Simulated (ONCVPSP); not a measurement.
## Debugging a pseudopotential input (radium (Ra), ONCVPSP 4.0.1)

Command:

```bash
oncvpsp.x < Ra.dat > Ra.out
```

Input:

```
# ATOM AND REFERENCE CONFIGURATION
# atsym  z   nc   nv     iexc    psfile
  Ra 88.00   13    4        4      upf
#
#   n    l    f
    1    0    2.00
    2    0    2.00
    2    1    6.00
    3    0    2.00
    3    1    6.00
    3    2   10.00
    4    0    2.00
    4    1    6.00
    4    2   10.00
    4    3   14.00
    5    0    2.00
    5    1    6.00
    5    2   10.00
    6    0    2.00
    6    1    6.00
    7    0    1.75
    7    1    0.25
#
# PSEUDOPOTENTIAL AND OPTIMIZATION
# lmax
    2
#
#   l,   rc,      ep,       ncon, nbas, qcut
    0    2.20    0.00    4    7    4.70
    1    3.90    0.00    4    7    3.90
    2    4.05    0.13    4    8    2.30
#
# LOCAL POTENTIAL
# lloc, lpopt,  rc(5),   dvloc0
    4    3    2.20    1.00
#
# VANDERBILT-KLEINMAN-BYLANDER PROJECTORs
# l, nproj, debl
    0    2    2.70
    1    2   15.00
    2    2    0.70
#
# MODEL CORE CHARGE
# icmod, fcfact, rcfact
    2    0.25    0.90
#
# LOG DERIVATIVE ANALYSIS
# epsh1, epsh2, depsh
   -3.00    5.00    0.02
#
# OUTPUT GRID
# rlmax, drl
    6.00    0.01
#
# TEST CONFIGURATIONS
# ncnf
    4
# nvcnf
#   n    l    f
    4
    6    0    2.00
    6    1    6.00
    7    0    2.00
    7    1    0.00
#
    4
    6    0    2.00
    6    1    6.00
    7    0    1.00
    7    1    0.00
#
    4
    6    0    2.00
    6    1    6.00
    7    0    0.00
    7    1    0.00
#
    5
    6    0    2.00
    6    1    6.00
    7    0    1.50
    7    1    0.00
    6    2    0.50
#
```

This is an input that runs to its end, with one change: debl of l = 1 set to 15.00 Ha.

**Question.** How does the run end?

**Answer.** The program runs through. Ghost flags: GHOST(+) s at 194.1 eV; the largest excitation error among the 4 tests with output is 3.81 meV, as for the unchanged input. Messages: WARNING this state with energy -0.05690761; WARNING wellstate: localized bound state found for n= 6 l= 2; WARNING will be used for the first projector.

```
   5   0  2.0000   -8.90082444
   5   1  6.0000   -5.85671242
   5   2 10.0000   -2.53372178
   6   0  2.0000   -1.27535050   -1.27646518   -1.11D-03
   6   1  6.0000   -0.60096356   -0.60168323   -7.20D-04
   7   0  1.5000   -0.11717150   -0.11717245   -9.49D-07
   6   2  0.5000   -0.04423850   -0.04434097   -1.02D-04

    Total energies and differences
      AE_ref= -2.49742892D+04  AE_tst= -2.49742740D+04  dif=  1.53D-02
      PS_ref= -2.46341105D+01  PS_tst= -2.46188258D+01  dif=  1.53D-02
      PSP excitation error= -2.09D-05
```

Cost: of two timed runs behind this, the shorter took 9.6 s of wall time and the longer 9.7 s, on one thread (processor not recorded).
